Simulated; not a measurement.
Task: These are the eigenvalues of the occupied orbitals of an atom or ion with whole-number occupations (hartree). All-electron calculation, Dirac Kohn-Sham, relativistic LDA (MacDonald-Vosko exchange, VWN5 correlation), spin-unpolarised, spherical densities, finite nucleus; Fermi nuclear charge, rms radius of each element as measured or else 0.836 A^(1/3) + 0.57 fm. Program: a radial shooting solver on a logarithmic mesh with Libxc functionals.

orbital  eigenvalue
1s1/2     -5189.046
2s1/2     -1009.244
2p1/2     -977.9496
2p3/2     -766.8371
3s1/2     -268.2431
3p1/2     -253.6122
3p3/2     -203.8358
3d3/2     -180.8259
3d5/2     -171.1905
4s1/2     -78.00714
4p1/2     -71.17110
4p3/2     -57.61410
4d3/2     -46.80235
4d5/2     -44.37673
4f5/2     -30.06623
4f7/2     -29.38770
5s1/2     -24.60364
5p1/2     -21.74522
5p3/2     -18.12315
5d3/2     -13.87428
5d5/2     -13.30980
6s1/2      -9.82575
6p1/2      -8.76875
5f5/2      -8.38540

Which element is it, and in what charge state? The configuration may be excited. Open shells, if any, fill j = l - 1/2 first.

Result: Z = 100, fermium, charge +13: Fm13+ in [Hg] 5f5 6p2. The list shows which subshells hold electrons but not how many an open one holds; the 1s level, -5189 hartree, gives Z - s = 101.9 by -(Z - s)^2/2, which with screening and relativity narrows Z to a few neighbours, and the depths of the outer levels then fix element, charge and occupations together.

Cost: the run behind this took 0.18 s on one thread (processor not recorded).
